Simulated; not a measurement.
Consider the substitution at a C–Ge bond: `N#[C][GeH]([F])[Cl]` + ethanol → `CCOC#N` + `[F][GeH2][Cl]`.

Isolated molecules relaxed with PBE0-D4/def2-TZVP; ΔE leaves out vibrations. CBS: MP2 limit from def2 TZ/QZ plus the TZ coupled-cluster correction, frozen cores. For Ge outer-core shells are correlated without core-valence functions, which leaves a few kJ/mol of doubt a bond. Scalar relativity is left out up to krypton. Each species was taken in one conformer, which may not be the lowest.

```
              species  CCSD/CBS(def2) energy (Eh)
`N#[C][GeH]([F])[Cl]`                 -2729.05055
                `CCO`                  -154.86045
             `CCOC#N`                  -246.95241
      `[F][GeH2][Cl]`                 -2636.92926
```

(1) Work out ΔE.

(2) What do rigid-rotor, harmonic-oscillator terms from PBE0-D4/def2-TZVP frequencies (298.15 K, 1 bar) make of the CCSD(T)/CBS value? (Estimate.)

Largest T1 diagnostic among the species: 0.013.

## Answers

(1) ΔE = (-246.95241) + (-2636.92926) − (-2729.05055) − (-154.86045) = 0.02933 Eh = +0.80 eV. CCSD(T)/CBS gives +0.79 eV.

(2) Computed: ΔZPE = -0.04 eV, ΔH = +0.73 eV, ΔS = -6 J/(mol·K), ΔG = +0.75 eV.

From BLYP to BHLYP (50 % exact exchange), in def2-TZVPP and without D4, ΔE moves by +0.06 eV. At CCSD(T), def2-SVP lies −0.14 eV from the extrapolated value and def2-TZVPP +0.02 eV. In def2-TZVPP, CCSD(T) changes the Hartree–Fock value by +0.12 eV (the triples alone add −0.01 eV) and MP2 changes it by +0.15 eV.

Wall times of runs on species here (5 to 10 atoms): PBE0-D4/def2-TZVPP single point (4 runs), 1.3 to 2.4 s each; CCSD(T)/def2-SVP single point (4 runs), 1.1 to 4.3 s each; CCSD(T)/def2-TZVPP single point (4 runs), 11 to 80 s each; PBE0-D4/def2-TZVP vibrational analysis (4 runs), 28 to 75 s each. They ran on 2 to 4 threads of AMD EPYC 9R45 or Arm Neoverse V1 (where recorded). Some hosts were shared, so the times are rough. The program was a development build.
